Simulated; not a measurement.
W(C2H4)(CO)5 (C7H4O5W), relaxed as a triplet with UKS r2SCAN-D4/def2-SVP, starting from the r2SCAN-D4/def2-SVP geometry of the neutral singlet. Force threshold 0.03 eV/Å.

In the def2 sets W takes a core potential; there is no spin–orbit coupling. The relaxation made no stability test and no search for a lower SCF solution. At r2SCAN-D4/def2-SVP a singlet of charge 0 lies 2.63 eV below the triplet, each at its own geometry.

Start:

```csv
atom,x (Å),y (Å),z (Å)
W1,0.074,0.461,0.268
C2,0.363,-1.778,-0.673
C3,-0.863,-1.316,-1.127
H4,1.245,-1.738,-1.319
H5,0.417,-2.472,0.171
H6,-1.791,-1.640,-0.646
H7,-0.963,-0.906,-2.137
C8,0.353,2.188,1.274
O9,0.513,3.176,1.849
C10,-0.849,-0.396,1.902
O11,-1.365,-0.876,2.813
C12,0.985,1.237,-1.412
O13,1.493,1.669,-2.352
C14,-1.738,1.246,-0.347
O15,-2.741,1.704,-0.676
C16,1.919,-0.128,0.998
O17,2.946,-0.432,1.416
```

| step | energy (eV) | largest force component (eV/Å) | SCF passes |
| --- | --- | --- | --- |
| 1 | -19363.2937 | 1.259 | 56 |
| 2 | -19363.3845 | 0.359 | 42 |
| 3 | -19363.4028 | 0.455 | 40 |
| 4 | -19363.4305 | 0.767 | 41 |
| 5 | -19363.4765 | 0.995 | 41 |
| 6 | -19363.5372 | 0.965 | 43 |
| 7 (rejected) | -19363.2808 | 3.514 | 40 |
| 8 | -19363.6233 | 0.774 | 40 |
| 9 | -19363.6331 | 0.959 | 37 |
| 10 | -19363.6410 | 0.525 | 35 |
| 11 | -19363.6448 | 0.155 | 34 |
| 12 | -19363.6470 | 0.086 | 31 |
| 13 | -19363.6487 | 0.087 | 33 |
| 14 | -19363.6531 | 0.218 | 36 |
| 15 (rejected) | -19363.6454 | 1.070 | 32 |
| 16 | -19363.6607 | 0.318 | 34 |
| 17 | -19363.6728 | 0.458 | 32 |
| 18 | -19363.6903 | 0.432 | 34 |
| 19 | -19363.6984 | 0.773 | 33 |
| 20 | -19363.7104 | 0.732 | 32 |
| 21 | -19363.7138 | 0.461 | 32 |
| 22 | -19363.7210 | 0.218 | 33 |
| 23 (rejected) | -19363.7205 | 0.206 | 31 |
| 24 | -19363.7229 | 0.059 | 26 |
| 25 | -19363.7230 | 0.044 | 27 |
| 26 | -19363.7236 | 0.068 | 28 |
| 27 | -19363.7237 | 0.043 | 28 |
| 28 | -19363.7238 | 0.021 | 29 |

Force components are those of the run's own axes.

End:

```xyz
17

W    -0.022    0.389    0.456
C     0.407   -1.720   -0.736
C    -0.819   -1.259   -1.187
H     1.311   -1.570   -1.333
H     0.460   -2.474    0.055
H    -1.749   -1.644   -0.757
H    -0.899   -0.739   -2.146
C     0.546    2.302    0.867
O     0.879    3.389    1.078
C    -0.967   -0.653    1.966
O    -1.458   -0.986    2.966
C     0.959    1.166   -1.423
O     1.494    1.990   -2.039
C    -1.854    1.123   -0.139
O    -2.880    1.533   -0.458
C     1.793   -0.246    1.201
O     2.800   -0.599    1.629
```

By distances, no bond broke or formed. The bond that changes most is W1–C12, from 2.06 to 2.26 Å (atoms count from 1).

No frequencies were taken in this run, so the end may be a saddle point.

Hardware: 2 threads of AMD EPYC 7R13 on a shared host and a share (18 GiB) of an NVIDIA H100 80GB HBM3. Wall time 1.8 min, peak host memory 0.93 GiB.
